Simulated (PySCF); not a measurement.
Work out the structure from these simulated measurements.

Formula: C7H16O.

* 13C NMR: chemical shifts (computed TMS as zero) by class: 64.7 (1 C), 43.9 (1 C), 35.9 (1 C), 24.8 (1 C), 23.8 (1 C), 18.1 (1 C), 11.8 (1 C) ppm [GIAO B97-2/pcSseg-1]
* Polarisability: 91.1 au [PBE0/def2-SVPD]
* Rotational structure: rotational constants A, B, C: 2.564, 1.395, 1.336 GHz [PBE0-D3(BJ)/def2-SVP]
* Dipole: 1.67 D [PBE0/def2-SVPD]
* UV, strongest line: among the 10 lowest singlet transitions: S9 at 8.59 eV (144 nm, f = 0.031) [TDDFT PBE0/def2-SVPD]
* NMR, other nuclei: isotropic shieldings of nuclei other than C and H, by class: 275 (1 O) ppm [GIAO B97-2/pcSseg-1]
* 1H NMR: chemical shifts (computed TMS as zero) by class: 3.80 (1 H), 1.35 (1 H), 1.08 (3 H), 1.06 (3 H), 1.06 (3 H), 0.94 (1 H), 0.89 (3 H), -0.29 (1 H) ppm [GIAO B97-2/pcSseg-1]
* Valence photoelectron: vertical ionisation energy: 9.48 eV [ΔSCF PBE0/def2-SVPD]
* Triplet: lowest triplet excitation (Tamm–Dancoff): 6.67 eV [TDA PBE0/def2-SVPD]

Gas-phase values; electronic properties from PySCF, density fitting. Levels stand in brackets. One conformer (not necessarily the lowest) at the PBE0-D3(BJ)/def2-SVP geometry, without solvent, vibrations or thermal averaging. Each NMR value is the plain mean over a class of atoms that symmetry, rotation or inversion makes alike.

Problem. Propose a structure and show how it fits.

Solution. Numbering: `[CH3:1][CH:2]([CH3:3])[C@@H:4]([CH3:5])[C@@H:6]([CH3:7])[OH:8]`. Its formula, C7H16O, gives 0 degrees of unsaturation, so no ring and no π bond. 7 carbons fall into 7 classes; from least to most shielded: carbinol carbon (C–OH) [C6] (64.7 ppm), sp3 CH carbon [C4] (43.9 ppm), sp3 CH carbon [C2] (35.9 ppm), methyl carbon [C7] (24.8 ppm), methyl carbon [C1] (23.8 ppm), methyl carbon [C3] (18.1 ppm), methyl carbon [C5] (11.8 ppm). Hydrogen classes from least to most shielded: 1 H on a carbinol carbon (C–OH), C6 (3.80 ppm), 1 H on an sp3 CH carbon, C2 (1.35 ppm), 3 H on a methyl carbon, C7 (1.08 ppm, a mean of values up to 0.6 ppm apart in this geometry), 3 H on a methyl carbon, C3 (1.06 ppm, a mean of values up to 0.7 ppm apart in this geometry), 3 H on a methyl carbon, C1 (1.06 ppm), 1 H on an sp3 CH carbon, C4 (0.94 ppm), 3 H on a methyl carbon, C5 (0.89 ppm), 1 H on an alcohol oxygen, O8 (-0.29 ppm). The other shieldings belong to: 275 ppm, alcohol oxygen [O8]. The first electron is taken from the HOMO, whose largest Löwdin shares are 0.47 on the alcohol oxygen, 0.11 on the carbinol carbon (C–OH), 0.11 on an sp3 CH carbon and 0.08 on a methyl carbon. The optimised geometry has point group C1 and is an asymmetric top. Structure: `CC(C)[C@@H](C)[C@@H](C)O`. Computed isomers that give other values at the same levels: `CCCCCCCO` (rotational constant A: 8.067 GHz; this holds for the one conformer computed); `CCOCC(C)(C)C` (rotational constant A: 3.608 GHz; this holds for the one conformer computed); `CCCOC(C)(C)C` (rotational constant A: 3.922 GHz; this holds for the one conformer computed). The assignments are read from this structure; whether some other isomer fits the data as well wasn't checked. The mirror image fits equally.

Conformer computed: `[CH3:1][CH:2]([CH3:3])[C@@H:4]([CH3:5])[C@@H:6]([CH3:7])[OH:8]`: C1–C2–C4–C5 168°, C2–C4–C6–C7 160°, H–O8–C6–C4 -65°.

Wall times with 24 atoms in the input: B97-2/pcSseg-1 NMR shielding, 49 s; PBE0-D3(BJ)/def2-SVP geometry optimisation (4 runs), 41 s to 3 min each; TDDFT PBE0/def2-SVPD, 5.4 min. They ran on one thread of Arm Neoverse V1 (where recorded). Each time covers all that its run computed. Some hosts were shared with other jobs.
